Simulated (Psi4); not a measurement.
Cl3Pb, charge -1, quintet, geometry from GFN2-xTB of the parent state (such geometries of metal compounds can be far from the true shape) (a higher spin typed on purpose: for a closed-shell molecule this is an excited state) (core potentials on Pb) (a gas-phase anion, which may not be bound at this level); TPSS/def2-SVP (Psi4 1.11).

Input for Psi4:
```
memory 2 GB

molecule mol {
-1 5
  Pb   -0.003618    0.007159    0.424086
  Cl    2.271127   -0.563430   -0.653220
  Cl   -0.648528    2.226126   -0.725219
  Cl   -1.605147   -1.697227   -0.667150
}

set basis def2-svp
set reference uks

energy('tpss')
print_variables()
```

The log (banner, timings and long lists left out):

```
   => Loading Basis Set <=

    Name: DEF2-SVP
    Role: ORBITAL
    Keyword: BASIS

    !!!  WARNING: ECP capability is in beta. Please check occupations closely.  !!!

         ---------------------------------------------------------
                                   SCF
               by Justin Turney, Rob Parrish, Andy Simmonett
                          and Daniel G. A. Smith
                              UKS Reference
         ---------------------------------------------------------

  ==> Geometry <==

    Molecular point group: c1
    Full point group: C1

    Geometry (in Angstrom), charge = -1, multiplicity = 5:

       Center              X                  Y                   Z               Mass
    ------------   -----------------  -----------------  -----------------  -----------------
         PB          -0.003163571296     0.006259637574     0.370813450686   207.976652500000
         CL           2.271581428704    -0.564329362426    -0.706492549314    34.968852682000
         CL          -0.648073571296     2.225226637574    -0.778491549314    34.968852682000
         CL          -1.604692571296    -1.698126362426    -0.720422549314    34.968852682000

  Running in c1 symmetry.

  Rotational constants: A =      0.04550  B =      0.04550  C =      0.02955 [cm^-1]
  Rotational constants: A =   1363.99551  B =   1363.99536  C =    886.03351 [MHz]
  Nuclear repulsion =  343.657320706809287

  Charge       = -1
  Multiplicity = 5
  Electrons    = 74
  Nalpha       = 39
  Nbeta        = 35

  ==> Algorithm <==

  SCF Algorithm Type is DF.
  DIIS enabled.
  MOM disabled.
  Fractional occupation disabled.
  Guess Type is SAD.
  Energy threshold   = 1.00e-06
  Density threshold  = 1.00e-06
  Integral threshold = 1.00e-12

  ==> Primary Basis <==

  Basis Set: DEF2-SVP
    Blend: DEF2-SVP
    Number of shells: 34
    Number of basis functions: 80
    Number of Cartesian functions: 85
    Spherical Harmonics?: true
    Max angular momentum: 2

  Core potential: DEF2-SVP
    Number of shells: 4
    Number of ECP primitives: 18
    Number of ECP core electrons: 60
    Max angular momentum: 3

  ==> DFT Potential <==

   => LibXC <=

    Version 7.1.2
    S. Lehtola, C. Steigemann, M. J. T. Oliveira, and M. A. L. Marques,  SoftwareX 7, 1–5 (2018) (10.1016/j.softx.2017.11.002)

   => Composite Functional: TPSS <=

    TPSS Meta-GGA XC Functional

    J. Tao, et al., Phys. Rev. Lett., 91, 146401, 2003

    Deriv               =              1
    GGA                 =           TRUE
    Meta                =           TRUE

    Exchange Hybrid     =          FALSE
    MP2 Hybrid          =          FALSE

   => Exchange Functionals <=

    1.0000   XC_MGGA_X_TPSS

   => Correlation Functionals <=

    1.0000   XC_MGGA_C_TPSS

   => LibXC Density Thresholds  <==

    XC_MGGA_C_TPSS:  1.00E-15
    XC_MGGA_X_TPSS:  1.00E-15

   => Molecular Quadrature <=

    Radial Scheme          =       TREUTLER
    Pruning Scheme         =           NONE
    Nuclear Scheme         =       TREUTLER

    Blocking Scheme        =         OCTREE
    BS radius alpha        =              1
    Pruning alpha          =              1
    Radial Points          =             75
    Spherical Points       =            302
    Total Points           =          84681
    Total Blocks           =            761
    Max Points             =            256
    Max Functions          =             73
    Weights Tolerance      =       1.00E-15

   => Loading Basis Set <=

    Name: (DEF2-SVP AUX)
    Role: JKFIT
    Keyword: DF_BASIS_SCF

  ==> Integral Setup <==

  SCF_SUBTYPE=INCORE selected. In-core MEM_DF algorithm will be used.
  Using in-core AOs.

  ==> MemDFJK: Density-Fitted J/K Matrices <==

    J tasked:                   Yes
    K tasked:                    No
    wK tasked:                   No
    Algorithm:                 Core
    Schwarz Cutoff:           1E-12
    Mask sparsity (%):       8.7500
    Fitting Condition:        1E-10

   => Auxiliary Basis Set <=

  Basis Set: (DEF2-SVP AUX)
    Blend: DEF2-UNIVERSAL-JKFIT
    Number of shells: 167
    Number of basis functions: 635
    Number of Cartesian functions: 826
    Spherical Harmonics?: true
    Max angular momentum: 6

  Minimum eigenvalue in the overlap matrix is 2.9478214890E-02.
  Reciprocal condition number of the overlap matrix is 9.3965844495E-03.
    Using symmetric orthogonalization.

  ==> Pre-Iterations <==

  SCF Guess: Superposition of Atomic Densities via on-the-fly atomic UHF (no occupation information).

   -------------------------
    Irrep   Nso     Nmo
   -------------------------
     A         80      80
   -------------------------
    Total      80      80
   -------------------------

  ==> Iterations <==

                           Total Energy        Delta E     RMS |[F,P]|

   @DF-UKS iter SAD: -1571.73082042583155   -1.57173e+03   0.00000e+00
   @DF-UKS iter   1: -1572.69439285325961   -9.63572e-01   7.07010e-03 ADIIS/DIIS
   @DF-UKS iter   2: -1572.43250895987126    2.61884e-01   1.08704e-02 ADIIS/DIIS
   @DF-UKS iter   3: -1572.72212278493930   -2.89614e-01   5.39590e-03 ADIIS/DIIS
   @DF-UKS iter   4: -1572.80127156010371   -7.91488e-02   4.52602e-03 ADIIS/DIIS
   @DF-UKS iter   5: -1572.87974078408615   -7.84692e-02   2.67449e-03 ADIIS/DIIS
   @DF-UKS iter   6: -1572.75909797198369    1.20643e-01   4.85683e-03 ADIIS/DIIS
   @DF-UKS iter   7: -1572.84527721012955   -8.61792e-02   3.34036e-03 ADIIS/DIIS
   @DF-UKS iter   8: -1572.92929091334463   -8.40137e-02   8.31242e-04 ADIIS/DIIS
   @DF-UKS iter   9: -1572.92806131400948    1.22960e-03   9.36559e-04 ADIIS/DIIS
   @DF-UKS iter  10: -1572.93134457646647   -3.28326e-03   6.36495e-04 ADIIS/DIIS
   @DF-UKS iter  11: -1572.93243160378961   -1.08703e-03   4.99784e-04 ADIIS/DIIS
   @DF-UKS iter  12: -1572.93254791253912   -1.16309e-04   4.86133e-04 ADIIS/DIIS
   @DF-UKS iter  13: -1572.93293097622131   -3.83064e-04   4.36294e-04 ADIIS/DIIS
   @DF-UKS iter  14: -1572.93292734267015    3.63355e-06   4.36984e-04 ADIIS/DIIS
   @DF-UKS iter  15: -1572.93305954227253   -1.32200e-04   4.12867e-04 ADIIS/DIIS
   @DF-UKS iter  16: -1572.93077795555200    2.28159e-03   7.09307e-04 ADIIS/DIIS
   @DF-UKS iter  17: -1572.92861914077776    2.15881e-03   9.07969e-04 ADIIS/DIIS
   @DF-UKS iter  18: -1572.92864587541067   -2.67346e-05   9.04067e-04 ADIIS/DIIS
   @DF-UKS iter  19: -1572.92945002528882   -8.04150e-04   8.39183e-04 ADIIS/DIIS
   @DF-UKS iter  20: -1572.92751494853542    1.93508e-03   9.89061e-04 ADIIS/DIIS
   @DF-UKS iter  21: -1572.93344504256993   -5.93009e-03   3.32958e-04 ADIIS/DIIS
   @DF-UKS iter  22: -1572.93156787076600    1.87717e-03   6.29967e-04 ADIIS/DIIS
   @DF-UKS iter  23: -1572.93063574216012    9.32129e-04   7.31987e-04 ADIIS/DIIS
   @DF-UKS iter  24: -1572.92915729608603    1.47845e-03   8.67578e-04 ADIIS/DIIS
   @DF-UKS iter  25: -1572.92932641219886   -1.69116e-04   8.55115e-04 ADIIS/DIIS
   @DF-UKS iter  26: -1572.92964867854607   -3.22266e-04   8.26594e-04 ADIIS/DIIS
   @DF-UKS iter  27: -1572.93020199997568   -5.53321e-04   7.77011e-04 ADIIS/DIIS
   @DF-UKS iter  28: -1572.93060121445797   -3.99214e-04   7.37003e-04 ADIIS/DIIS
   @DF-UKS iter  29: -1572.93010259953962    4.98615e-04   7.83887e-04 ADIIS/DIIS
   @DF-UKS iter  30: -1572.92855589409669    1.54671e-03   9.15585e-04 ADIIS/DIIS
   @DF-UKS iter  31: -1572.92796245165437    5.93442e-04   9.61599e-04 ADIIS/DIIS
   @DF-UKS iter  32: -1572.93198327341202   -4.02082e-03   5.74166e-04 ADIIS/DIIS
   @DF-UKS iter  33: -1572.93317322593657   -1.18995e-03   4.15774e-04 ADIIS/DIIS
   @DF-UKS iter  34: -1572.93437930114192   -1.20608e-03   1.04252e-04 ADIIS/DIIS
   @DF-UKS iter  35: -1572.93401184342270    3.67458e-04   2.59100e-04 ADIIS/DIIS
   @DF-UKS iter  36: -1572.93404251464335   -3.06712e-05   2.47558e-04 ADIIS/DIIS
   @DF-UKS iter  37: -1572.93406849062467   -2.59760e-05   2.46794e-04 ADIIS/DIIS
   @DF-UKS iter  38: -1572.93385244424917    2.16046e-04   3.06919e-04 ADIIS/DIIS
   @DF-UKS iter  39: -1572.93402445155084   -1.72007e-04   2.64262e-04 ADIIS/DIIS
   @DF-UKS iter  40: -1572.93425337695953   -2.28925e-04   1.89892e-04 ADIIS/DIIS
   @DF-UKS iter  41: -1572.93423210230912    2.12747e-05   2.01653e-04 ADIIS/DIIS
   @DF-UKS iter  42: -1572.93438084217109   -1.48740e-04   1.45929e-04 ADIIS/DIIS
   @DF-UKS iter  43: -1572.93447825704652   -9.74149e-05   1.02963e-04 ADIIS/DIIS
   @DF-UKS iter  44: -1572.93450879926058   -3.05422e-05   1.12600e-04 ADIIS/DIIS
   @DF-UKS iter  45: -1572.93457748574201   -6.86865e-05   5.25300e-05 DIIS
   @DF-UKS iter  46: -1572.93459247007604   -1.49843e-05   3.16113e-05 DIIS
   @DF-UKS iter  47: -1572.93459713896505   -4.66889e-06   2.27138e-05 DIIS
   @DF-UKS iter  48: -1572.93459610122545    1.03774e-06   2.60521e-05 DIIS
   @DF-UKS iter  49: -1572.93459926334094   -3.16212e-06   1.45160e-05 DIIS
   @DF-UKS iter  50: -1572.93459993492274   -6.71582e-07   1.06796e-05 DIIS
   @DF-UKS iter  51: -1572.93460072173275   -7.86810e-07   7.17572e-07 DIIS
  Energy and wave function converged.

  ==> Post-Iterations <==

   Electrons on quadrature grid:
      Nalpha   =   39.0000071163 ; deviation = 7.116e-06
      Nbeta    =   35.0000004477 ; deviation = 4.477e-07
      Ntotal   =   74.0000075640 ; deviation = 7.564e-06

   @Spin Contamination Metric:   2.806278568E-03
   @S^2 Expected:                6.000000000E+00
   @S^2 Observed:                6.002806279E+00
   @S   Expected:                2.000000000E+00
   @S   Observed:                2.000000000E+00

    Orbital Energies [Eh]
    ---------------------

    Alpha Occupied:

[...]
    Alpha Virtual:

[...]
    Beta Occupied:

[...]
    Beta Virtual:

[...]
    Final Occupation by Irrep:
              A
    DOCC [    35 ]
    SOCC [     4 ]
    NA   [    39 ]
    NB   [    35 ]

  @DF-UKS Final Energy: -1572.93460072173275

   => Energetics <=

    Nuclear Repulsion Energy =            343.6573207068092870
    One-Electron Energy =               -2941.8371972983327396
    Two-Electron Energy =                1126.2777678874449521
    DFT Exchange-Correlation Energy =    -101.0324920176539507
    Empirical Dispersion Energy =           0.0000000000000000
    VV10 Nonlocal Energy =                  0.0000000000000000
    Total Energy =                      -1572.9346007217327497

  UHF NO Occupations:
  HONO-2 :   37  A 1.0000000
  HONO-1 :   38  A 1.0000000
  HONO-0 :   39  A 1.0000000
  LUNO+0 :   40  A 0.0003637
  LUNO+1 :   41  A 0.0001849
  LUNO+2 :   42  A 0.0001594
  LUNO+3 :   43  A 0.0001185

Computation Completed

Properties will be evaluated at   0.000000,   0.000000,   0.000000 [a0]

Properties computed using the SCF density matrix

 Multipole Moments:

 ------------------------------------------------------------------------------------
     Multipole            Electronic (a.u.)      Nuclear  (a.u.)        Total (a.u.)
 ------------------------------------------------------------------------------------

 L = 1.  Multiply by 2.5417464519 to convert [e a0] to [Debye]
 Dipole X            :         -0.2987613            0.4729253            0.1741640
 Dipole Y            :          1.1166090           -0.9357592            0.1808498
 Dipole Z            :         55.5354327          -55.4332585            0.1021742
 Magnitude           :                                                    0.2710707

 ------------------------------------------------------------------------------------

  Variable Map:
  ----------------------------------------------------------------------------
[...]
  Array Variable Map:
  ----------------------------------------------------------------------------
[...]
[...]
```
